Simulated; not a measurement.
# Molecular dynamics of BClFH2NOSi

The input (input.yaml):

```yaml
crystal:
  periodic: [false, false, false]
  atoms:
    - { symbol: "N", position_ang: [-0.733403, -1.34236, 0.089368] }
    - { symbol: Si, position_ang: [0.26264, 0.039154, 0.273035] }
    - { symbol: Cl, position_ang: [2.158116, -0.541773, 0.960816] }
    - { symbol: O, position_ang: [0.485884, 0.853313, -1.234053] }
    - { symbol: B, position_ang: [-0.037824, 1.730693, -0.379618] }
    - { symbol: F, position_ang: [-0.39433, 2.972926, -0.40344] }
    - { symbol: H, position_ang: [-1.360991, -1.563537, 0.861416] }
    - { symbol: H, position_ang: [-0.288091, -2.205415, -0.223322] }
magnetization:
  spin_polarized: true
basis:
  gaussian: { orbitals: STO-3G }
hamiltonian:
  xc: hf
md:
  timestep: 2.0
  n_steps: 40
  ensemble: nvt_langevin
  temperature: 100.0
  initial_velocities: maxwell_boltzmann
  seed: 574524
  friction: 0.005
```

Launched with:

```bash
$ dft run input.yaml --threads 1 --pin off --max-ram 2048MiB --backend cpu --events-out ev --progress --plain --runs-dir out
```

It starts from a relaxed structure.

Output, in part (one step line in 2, the closing report, with atoms numbered from 0):

```
md step     0: t =     0.00 fs  T =    87.5 K  F+E_penalty+E_count = -26979.61369670 eV  E_kin = 0.090482 eV  (36 SCF iters)
md step     2: t =     4.00 fs  T =    58.2 K  F+E_penalty+E_count = -26979.58315996 eV  E_kin = 0.060177 eV  (30 SCF iters)
md step     4: t =     8.00 fs  T =    44.8 K  F+E_penalty+E_count = -26979.56996364 eV  E_kin = 0.046295 eV  (31 SCF iters)
md step     6: t =    12.00 fs  T =    36.8 K  F+E_penalty+E_count = -26979.55932523 eV  E_kin = 0.038037 eV  (29 SCF iters)
md step     8: t =    16.00 fs  T =    53.8 K  F+E_penalty+E_count = -26979.57425037 eV  E_kin = 0.055650 eV  (30 SCF iters)
md step    10: t =    20.00 fs  T =    37.9 K  F+E_penalty+E_count = -26979.55338331 eV  E_kin = 0.039221 eV  (31 SCF iters)
md step    12: t =    24.00 fs  T =    51.2 K  F+E_penalty+E_count = -26979.57042579 eV  E_kin = 0.052962 eV  (31 SCF iters)
md step    14: t =    28.00 fs  T =    52.8 K  F+E_penalty+E_count = -26979.56440105 eV  E_kin = 0.054619 eV  (29 SCF iters)
md step    16: t =    32.00 fs  T =    56.4 K  F+E_penalty+E_count = -26979.57778784 eV  E_kin = 0.058334 eV  (29 SCF iters)
md step    18: t =    36.00 fs  T =    36.3 K  F+E_penalty+E_count = -26979.55353604 eV  E_kin = 0.037501 eV  (30 SCF iters)
md step    20: t =    40.00 fs  T =    47.4 K  F+E_penalty+E_count = -26979.56766934 eV  E_kin = 0.048984 eV  (30 SCF iters)
md step    22: t =    44.00 fs  T =    45.7 K  F+E_penalty+E_count = -26979.56700778 eV  E_kin = 0.047225 eV  (30 SCF iters)
md step    24: t =    48.00 fs  T =    49.7 K  F+E_penalty+E_count = -26979.57780017 eV  E_kin = 0.051372 eV  (30 SCF iters)
md step    26: t =    52.00 fs  T =    38.2 K  F+E_penalty+E_count = -26979.56668195 eV  E_kin = 0.039472 eV  (30 SCF iters)
md step    28: t =    56.00 fs  T =    45.2 K  F+E_penalty+E_count = -26979.57561982 eV  E_kin = 0.046705 eV  (31 SCF iters)
md step    30: t =    60.00 fs  T =    56.6 K  F+E_penalty+E_count = -26979.58243897 eV  E_kin = 0.058497 eV  (29 SCF iters)
md step    32: t =    64.00 fs  T =    59.6 K  F+E_penalty+E_count = -26979.57886182 eV  E_kin = 0.061653 eV  (32 SCF iters)
md step    34: t =    68.00 fs  T =    49.6 K  F+E_penalty+E_count = -26979.56933889 eV  E_kin = 0.051316 eV  (29 SCF iters)
md step    36: t =    72.00 fs  T =    52.0 K  F+E_penalty+E_count = -26979.58077432 eV  E_kin = 0.053726 eV  (31 SCF iters)
md step    38: t =    76.00 fs  T =    55.4 K  F+E_penalty+E_count = -26979.58133350 eV  E_kin = 0.057294 eV  (30 SCF iters)
md step    40: t =    80.00 fs  T =    42.9 K  F+E_penalty+E_count = -26979.56392951 eV  E_kin = 0.044331 eV  (53 SCF iters)
Total energy: -26979.56392951 eV, -991.4806870043 hartree
Atom 0 at    -0.722656    -1.264767    -0.010844 Å, force    -0.601905     0.107831     0.651444 eV/Å
Atom 1 at     0.299989     0.096634     0.248979 Å, force     0.428330    -0.618982     0.211309 eV/Å
Atom 2 at     2.183132    -0.590056     0.912248 Å, force    -0.216118     0.123470    -0.080777 eV/Å
Atom 3 at     0.570376     1.005517    -1.191271 Å, force     0.503617    -0.754322    -0.820594 eV/Å
Atom 4 at     0.066275     1.828141    -0.301463 Å, force    -0.584730     0.151379     0.504073 eV/Å
Atom 5 at    -0.353361     3.039171    -0.287714 Å, force    -0.076874     0.751662     0.122107 eV/Å
Atom 6 at    -1.353935    -1.466095     0.776700 Å, force     0.155807     0.178485    -0.382738 eV/Å
Atom 7 at    -0.323926    -2.160593    -0.286951 Å, force     0.391872     0.060478    -0.204824 eV/Å
Dipole moment:    -0.565714     0.018586     0.234074 e Å
```

The run went to its last step. The mean temperature of the second half is 51 % below the set value. A step of 2 fs is long for free X–H stretches (periods near 10 fs) and can bias their spread and the temperature. A run of 0.08 ps of so small a system gives no equilibrium averages. Limits of this set-up: minimal basis.

The same pairs are bonded in the first frame and the last. Pairs count as bonded within 1.25 times the sum of covalent radii (0.12 Å more for H–H).

Last frame:

```xyz
8
Properties=species:S:1:pos:R:3
N -0.723 -1.265 -0.011
Si 0.300 0.097 0.249
Cl 2.183 -0.590 0.912
O 0.570 1.006 -1.191
B 0.066 1.828 -0.301
F -0.353 3.039 -0.288
H -1.354 -1.466 0.777
H -0.324 -2.161 -0.287
```

The run took 74 s on 1 thread of Intel(R) Xeon(R) Platinum 8259CL CPU @ 2.50GHz (Skylake/Cascade Lake) (shared host), peak memory 0.13 GiB.
